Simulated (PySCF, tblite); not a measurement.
Isomers of C8H16N2, one GFN2-xTB conformer each. Single-point energies are computed at PBE0/pcSseg-1 (PySCF, gas phase, no added dispersion term), electronic only.

```tsv
SMILES	GFN2-xTB relative energy (kJ/mol)
C=CN(NC1CC1)C(C)C	101.4
C[C@@H]1CCCN(C2CC2)N1	0.0
CNN(C1CCC1)C1CC1	88.1
C=C[C@H]1CCCN(C)N1C	37.9
C=CCN(C=C)NCCC	139.2
C=C/C(CC(C)(C)C)=N/N	68.8
```

Conformers: `[CH2:1]=[CH:2][N:3]([NH:4][CH:5]1[CH2:6][CH2:7]1)[CH:8]([CH3:9])[CH3:10]` with C1–C2–N3–N4 -10°, C2–N3–N4–C5 -68°, N3–N4–C5–C6 176°, C2–N3–C8–C9 -153°; `[CH3:1][C@@H:2]1[CH2:3][CH2:4][CH2:5][N:6]([CH:7]2[CH2:8][CH2:9]2)[NH:10]1` with C5–N6–C7–C8 -152°, C1–C2–C3–C4 -176°, C2–C3–C4–C5 52°, C3–C4–C5–N6 -56°, C4–C5–N6–C7 -168°; `[CH3:1][NH:2][N:3]([CH:4]1[CH2:5][CH2:6][CH2:7]1)[CH:8]1[CH2:9][CH2:10]1` with C1–N2–N3–C4 -153°, N2–N3–C4–C5 50°, N2–N3–C8–C9 -160°, N3–C4–C5–C6 133°, C4–C5–C6–C7 -15°, C5–C6–C7–C4 15°, N3–C8–C9–C10 108°; `[CH2:1]=[CH:2][C@H:3]1[CH2:4][CH2:5][CH2:6][N:7]([CH3:8])[N:9]1[CH3:10]` with C1–C2–C3–C4 128°, C2–C3–C4–C5 155°, C3–C4–C5–C6 29°, C4–C5–C6–N7 -63°, C5–C6–N7–C8 162°; `[CH2:1]=[CH:2][CH2:3][N:4]([CH:5]=[CH2:6])[NH:7][CH2:8][CH2:9][CH3:10]` with C1–C2–C3–N4 109°, C2–C3–N4–C5 74°, C3–N4–C5–C6 -155°, C3–N4–N7–C8 -81°, N4–N7–C8–C9 -170°; `[CH2:1]=[CH:2]/[C:3]([CH2:4][C:5]([CH3:6])([CH3:7])[CH3:8])=[N:9]/[NH2:10]` with C1–C2–C3–C4 -7°, C2–C3–C4–C5 -93°, C3–N9–N10–H 159° and 21°.

Question: What does PBE0/pcSseg-1 give for the same structures?

Answer: 
| SMILES | PBE0/pcSseg-1 E (Eh) | PBE0/pcSseg-1 (kJ/mol) | GFN2-xTB (kJ/mol) | point group |
| --- | --- | --- | --- | --- |
| C=C/C(CC(C)(C)C)=N/N | -423.37240 | 0.0 | 68.8 | C1 |
| C[C@@H]1CCCN(C2CC2)N1 | -423.36483 | 19.9 | 0.0 | C1 |
| C=C[C@H]1CCCN(C)N1C | -423.34679 | 67.2 | 37.9 | C1 |
| C=CCN(C=C)NCCC | -423.33598 | 95.6 | 139.2 | C1 |
| C=CN(NC1CC1)C(C)C | -423.33506 | 98.0 | 101.4 | C1 |
| CNN(C1CCC1)C1CC1 | -423.32411 | 126.8 | 88.1 | C1 |

GFN2-xTB puts C[C@@H]1CCCN(C2CC2)N1 lowest instead; measured from each level's own lowest isomer, the values differ by up to 68.8 kJ/mol (C=C/C(CC(C)(C)C)=N/N: 68.8 against 0.0). As drawn, the lowest has a C=N bond, a C=C bond outside aromatic rings and a quaternary carbon, which the highest lacks; the highest has a three-membered ring and a four-membered ring, which the lowest lacks. Neighbours about 10 kJ/mol apart or less (C=CCN(C=C)NCCC and C=CN(NC1CC1)C(C)C) can change places with a better method, another conformer or zero-point energy.

Question: Which frontier levels, dipoles and rotational constants go with these structures?

Answer: 
```
               SMILES  HOMO (eV, PBE0/pcSseg-1)  LUMO (eV)  dipole (D)       A, B, C (MHz)
 C=C/C(CC(C)(C)C)=N/N                     -6.03      -0.48        2.10   1519, 1150, 777.0
C[C@@H]1CCCN(C2CC2)N1                     -5.93       1.39        1.38  2205, 988.5, 750.7
  C=C[C@H]1CCCN(C)N1C                     -5.69       0.29        0.96   1851, 1085, 928.2
       C=CCN(C=C)NCCC                     -5.63       0.05        2.13  1579, 766.9, 577.2
    C=CN(NC1CC1)C(C)C                     -5.52       1.16        0.73   1491, 1158, 809.4
     CNN(C1CCC1)C1CC1                     -6.35       1.35        1.33   1869, 1059, 741.1
```

Question: What happens when harmonic zero-point energies from GFN2-xTB frequencies are added?

Answer: 
```tsv
SMILES	ZPE (kJ/mol)	electronic (kJ/mol)	with ZPE (kJ/mol)
C=C/C(CC(C)(C)C)=N/N	598.0	0.0	0.0
C[C@@H]1CCCN(C2CC2)N1	609.7	19.9	31.6
C=C[C@H]1CCCN(C)N1C	602.8	67.2	72.1
C=CCN(C=C)NCCC	594.4	95.6	92.0
C=CN(NC1CC1)C(C)C	598.2	98.0	98.3
CNN(C1CCC1)C1CC1	604.6	126.8	133.4
```

The zero-point energies span 15.3 kJ/mol. The order is unchanged.

Question: As an exercise, what shares would exp(−E/RT) give at 1000 K from these electronic energies alone (no entropy, no degeneracies)?

Answer: RT = 8.314 kJ/mol: C=C/C(CC(C)(C)C)=N/N 91.6 %, C[C@@H]1CCCN(C2CC2)N1 8.4 %, C=C[C@H]1CCCN(C)N1C under 0.1 %, C=CCN(C=C)NCCC under 0.1 %, C=CN(NC1CC1)C(C)C under 0.1 %, CNN(C1CCC1)C1CC1 under 0.1 %.

Wall times with 26 atoms in the input, where recorded: PBE0/pcSseg-1 NMR shielding in PySCF (6 runs), 61 s to 3.2 min each. They ran on one thread of Arm Neoverse V1 or Arm Neoverse V2 (where recorded). Some hosts were shared, so the times are rough.
